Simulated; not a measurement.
Consider the formal loss of a carbene: `[CH3][AlH][S]CF` → `[CH]F` + `[CH3][AlH][SH]`.

Calculated with an electronic-structure code (gas phase, PBE0-D4/def2-TZVP geometries, no zero-point term in ΔE). CCSD(T)/CBS is the MP2 limit (def2-TZVPP, def2-QZVPP) plus CCSD(T) − MP2 in def2-TZVPP, frozen cores. This one scheme is used for every species. Functionals use def2-TZVPP. B3LYP here is the variant with VWN-RPA as its local correlation; programs differ in this. Each species was taken in one conformer, which may not be the lowest.

| level | ΔE (eV) | difference from CCSD(T)/CBS |
| --- | --- | --- |
| r2SCAN-D4 | 3.85 | 0.23 |
| PBE0-D4 | 3.88 | 0.26 |
| B3LYP-D4 | 3.63 | 0.01 |
| ωB97X-V | 3.68 | 0.06 |
| ωB97M-V | 3.60 | -0.02 |
| PBE | 3.77 | 0.15 |
| PBE0 | 3.82 | 0.20 |
| HF/def2-TZVPP | 3.09 | -0.53 |
| SCS-MP2/def2-TZVPP | 3.64 | 0.02 |
| CCSD/def2-TZVPP | 3.48 | -0.14 |
| CCSD(T)/def2-TZVPP | 3.53 | -0.09 |
| MP2/def2-QZVPP | 3.88 | 0.26 |
| SCS-MP2/def2-QZVPP | 3.69 | 0.07 |
| HF/CBS(def2) | 3.08 | -0.54 |
| MP2/CBS(def2) | 3.92 | 0.30 |
| CCSD/CBS(def2) | 3.57 | -0.05 |
| CCSD(T)/CBS | 3.62 | 0 |

Largest T1 diagnostic among the species: 0.018.

In def2-TZVPP, CCSD(T) changes the Hartree–Fock value by +0.44 eV (the triples alone add +0.05 eV) and MP2 changes it by +0.75 eV. The D4 term adds +0.12 eV with B3LYP and +0.06 eV with PBE0; it sums over pairs of atoms, weighted by their polarisabilities, and B3LYP, whose exchange is more repulsive, gets the larger term.

CCSD(T)/CBS has its own doubt, a few kJ/mol and more with outer-core shells, so smaller differences from it don't rank the levels.

Wall-clock times of runs on species here (3 to 11 atoms): PBE0-D4/def2-TZVPP single point (3 runs), 0.71 to 3.1 s each on 2 to 4 threads; B3LYP-D4/def2-TZVPP single point (3 runs), 0.76 to 5.5 s each on 2 to 4 threads; MP2/def2-QZVPP single point, 21 s on 4 threads; PBE0-D4/def2-TZVP vibrational analysis (2 runs), 5.5 s to 2.4 min each on 2 threads. The processor was Arm Neoverse V1 (where recorded). Some hosts were shared, and the program was a development build.
